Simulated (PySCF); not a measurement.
Job file and geometry (Å, from GFN2-xTB) of an NMR shielding run on `C=C(CF)[SiH2][Si@@H](C)[GeH3]`, C4H13FGeSi2, GIAO PBE0/pcSseg-1 NMR shielding, non-relativistic, gas phase (PySCF); density fitting, a coarse starting grid and PySCF grid level 2 are the driver's defaults:

```
$ OMP_NUM_THREADS=1 python probes_run.py task.json out

{"job": {"kind": "nmr", "xc": "PBE0", "basis": "pcSseg-1"}, "charge": 0, "multiplicity": 1}
C     -3.196957    -0.507655    -0.236650
C     -2.047622     0.064089    -0.562522
C     -1.926332     1.555804    -0.563919
F     -0.670437     1.952346    -0.125500
Si    -0.471900    -0.890011    -1.013210
Si     1.074713    -0.606312     0.706943
C      2.462956    -1.900773     0.545153
Ge     2.048134     1.531650     0.740238
H     -3.311519    -1.577219    -0.257189
H     -4.071825     0.058404     0.049089
H     -2.026083     1.951123    -1.581898
H     -2.652736     2.043026     0.094433
H     -0.915086    -2.264944    -1.282731
H     -0.040865    -0.338484    -2.309345
H      0.430577    -0.848866     2.015578
H      3.173298    -1.810066     1.362392
H      2.074278    -2.914366     0.555856
H      3.013121    -1.768115    -0.382989
H      1.422309     2.548731     1.641071
H      2.132846     2.217614    -0.589747
H      3.490207     1.520965     1.194474
```

Task: What does the program print?

Result: 
```
coarse grid: 78400 points
cycle   1  E = -2914.8951010666  dE = -1.674e-01  |g| = 9.788e-01  |ddm| = 4.118e+00
cycle   2  E = -2914.8590477322  dE =  3.605e-02  |g| = 1.034e+00  |ddm| = 1.160e+00
cycle   3  E = -2914.9868609626  dE = -1.278e-01  |g| = 1.264e-01  |ddm| = 7.383e-01
cycle   4  E = -2914.9889449665  dE = -2.084e-03  |g| = 5.534e-02  |ddm| = 1.187e-01
cycle   5  E = -2914.9894297736  dE = -4.848e-04  |g| = 1.014e-02  |ddm| = 4.539e-02
cycle   6  E = -2914.9894519787  dE = -2.221e-05  |g| = 4.062e-03  |ddm| = 1.132e-02
cycle   7  E = -2914.9894558266  dE = -3.848e-06  |g| = 8.850e-04  |ddm| = 4.106e-03
final grid: 163168 points
cycle   8  E = -2914.9894210900  dE =  1.301e-07  |g| = 1.403e-03  |ddm| = 4.083e-03
cycle   9  E = -2914.9894202703  dE =  8.198e-07  |g| = 2.327e-03  |ddm| = 3.829e-03
cycle  10  E = -2914.9894215811  dE = -1.311e-06  |g| = 1.965e-04  |ddm| = 2.207e-03
cycle  11  E = -2914.9894215909  dE = -9.825e-09  |g| = 3.406e-05  |ddm| = 2.124e-04
cycle  12  E = -2914.9894215911  dE = -2.137e-10  |g| = 7.482e-06  |ddm| = 4.084e-05
converged SCF energy = -2914.9894215911

GIAO shielding tensors (ppm)
atom      isotropic    diamagn.    paramagn.     s11        s22        s33       span
  0 C       54.680     250.694    -196.014    -59.937     67.613    156.365    216.303
  1 C       31.807     265.443    -233.636    -79.019     17.434    157.007    236.026
  2 C       93.185     237.818    -144.633     55.811     81.320    142.423     86.612
  3 F      399.280     480.289     -81.009    354.901    393.245    449.694     94.793
  4 Si     415.708     882.759    -467.051    379.865    421.005    446.253     66.388
  5 Si     418.385     881.582    -463.198    388.188    409.026    457.940     69.752
  6 C      192.229     252.091     -59.862    186.319    193.689    196.680     10.362
  7 Ge    1679.566    2757.703   -1078.136   1626.064   1675.845   1736.791    110.727
  8 H       25.876      31.031      -5.155     22.242     24.435     30.950      8.708
  9 H       25.747      29.362      -3.615     22.253     25.046     29.941      7.688
 10 H       26.238      27.698      -1.460     22.270     25.657     30.787      8.517
 11 H       26.511      28.977      -2.466     22.096     26.114     31.324      9.228
 12 H       27.517      31.590      -4.073     23.893     26.014     32.645      8.753
 13 H       27.253      30.702      -3.449     24.953     25.241     31.566      6.613
 14 H       27.587      31.098      -3.510     24.614     25.671     32.476      7.862
 15 H       31.297      29.031       2.267     25.789     29.043     39.060     13.271
 16 H       31.381      30.167       1.214     25.776     28.791     39.576     13.799
 17 H       31.568      30.686       0.882     27.116     29.567     38.020     10.904
 18 H       28.521      30.625      -2.104     21.313     23.891     40.359     19.046
 19 H       28.548      30.752      -2.204     21.851     24.188     39.606     17.754
 20 H       28.680      30.007      -1.327     21.601     23.371     41.069     19.469
```

Relativistic effects, spin–orbit coupling among them, are left out; they matter for Ge and for the light atoms bonded to it.

Size and cost of the density-fitted run: 239 basis functions, 110 s wall time on 1 thread of an Arm Neoverse N1, shared host; peak memory 1.1 GiB.
